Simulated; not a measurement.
CH₇AlFGaSi₂, SMILES `C[Si]1([SiH2]F)[AlH][GaH]1`. Charge 0, multiplicity 1.

| atom | x (Å) | y (Å) | z (Å) |
| --- | --- | --- | --- |
| C1 | 0.743 | 2.236 | 0.317 |
| Si2 | 0.392 | 0.529 | -0.423 |
| Si3 | -0.392 | -0.958 | 1.175 |
| F4 | 0.491 | -2.152 | 1.786 |
| Al5 | -1.385 | -1.037 | -1.226 |
| Ga6 | 1.038 | -1.318 | -1.701 |
| H7 | 1.692 | 2.229 | 0.857 |
| H8 | -0.052 | 2.542 | 0.999 |
| H9 | 0.813 | 2.971 | -0.487 |
| H10 | -1.028 | -0.289 | 2.339 |
| H11 | -1.604 | -1.716 | 0.560 |
| H12 | -2.918 | -1.248 | -1.575 |
| H13 | 2.210 | -1.787 | -2.623 |

**Question.** List the harmonic frequencies (cm⁻¹, unscaled) at PBE0-D4/def2-TZVP. (An estimate is asked.)

**Answer.** Computed: 51, 85, 110, 113, 160, 201, 246, 288, 303, 352, 400, 407, 418, 456, 484, 519, 709, 753, 764, 784, 824, 874, 1129, 1252, 1442, 1445, 1865, 1907, 1959, 2219, 3053, 3142, 3147.

**Question.** Is this a minimum?

**Answer.** Yes, all 33 modes are real.

**Question.** Give the ideal-gas thermochemistry at 298.15 K and 1 bar (rigid rotor, harmonic oscillator; point group C1, symmetry number 1).

**Answer.** Zero-point energy 190.6 kJ/mol; H(298) − E = 221.7 kJ/mol; entropy 433.2 J/(mol·K), of which translation 174.4, rotation 125.4, vibration 133.4; G(298) − E = 92.5 kJ/mol. Modes under 100 cm⁻¹ are hindered rotations or soft bends, so the harmonic entropy is rough.

**Question.** And at 400, 500, 600, 800 and 1000 K?

**Answer.** 
```
T (K)  H − E (kJ/mol)  S (J/mol/K)  G − E (kJ/mol)
  400           239.7        484.9            45.7
  500           259.4        528.9            -5.0
  600           280.7        567.7           -59.9
  800           327.1        634.2          -180.3
 1000           377.0        689.9          -312.9
```

Wall-clock times of runs on this molecule (13 atoms): PBE0-D4/def2-TZVP relaxation, 83 s; PBE0-D4/def2-TZVP vibrational analysis, 1.7 min. They ran on one NVIDIA H100 GPU, with 2 threads of AMD EPYC 7R13. The hosts and some GPUs were shared, and the program was a development build.
